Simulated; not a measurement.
Program: an electronic-structure code. Geometries: PBE0-D4/def2-TZVP. ΔE: electronic, gas phase. CBS: MP2 limit from def2 TZ/QZ plus the TZ coupled-cluster correction, frozen cores. This one scheme is used for every species. Functionals use def2-TZVPP. HSE06 is defined as in plane-wave codes. For Br outer-core shells are correlated without core-valence functions, which leaves a few kJ/mol of doubt a bond. Scalar relativity is left out up to krypton. Each species was taken in one conformer, which may not be the lowest.

`CCB(Cl)Cl` + HBr → `ClB(Cl)Br` + `CC`  (ligand exchange at a B–C bond)

```csv
level,ΔE (kJ/mol),difference from CCSD(T)/CBS
PBE-D4,-59.6,-3.1
BLYP-D4,-59.1,-2.6
B97M-V,-56.1,0.4
r2SCAN0-D4,-56.6,-0.1
HSE06-D4,-57.3,-0.8
BHLYP-D4,-55.5,1.0
ωB97M-V,-53.4,3.1
PBE-QIDH,-58.4,-1.9
PBE0,-58.8,-2.3
r2SCANh,-58.9,-2.4
CAM-B3LYP,-54.4,2.1
RPA@PBE/def2-TZVPP,-55.5,1.0
CCSD(T)/def2-SVP,-56.9,-0.4
MP2/def2-TZVPP,-61.3,-4.8
CCSD/def2-TZVPP,-53.6,2.9
MP2/def2-QZVPP,-62.0,-5.5
CCSD(T)/CBS,-56.5,0
```

Largest T1 diagnostic among the species: 0.010.

From BLYP to BHLYP (50 % exact exchange), in def2-TZVPP and without D4, ΔE moves by +6.7 kJ/mol. Leaving LDA and LC-ωPBE aside and taking each functional with its dispersion term where it has one, the values, not all of them listed here, spread over 7.7 kJ/mol, from B2PLYP to CAM-B3LYP-D4. LDA lies +9.6 kJ/mol from PBE without D4.

CCSD(T)/CBS has its own doubt, a few kJ/mol and more with outer-core shells, so smaller differences from it don't rank the levels.

Wall times of runs on species here (2 to 10 atoms): BLYP-D4/def2-TZVPP single point (4 runs), 0.44 to 2.1 s each; CAM-B3LYP-D4/def2-TZVPP single point (4 runs), 0.53 to 3.6 s each; wB97M-V/def2-TZVPP single point (4 runs), 1.5 to 12 s each; PBE0-D4/def2-TZVP vibrational analysis (4 runs), 3.5 s to 2.4 min each. They ran on 2 to 4 threads of AMD EPYC 7R13 or Arm Neoverse V1 (where recorded). Some hosts were shared, and the program was a development build.
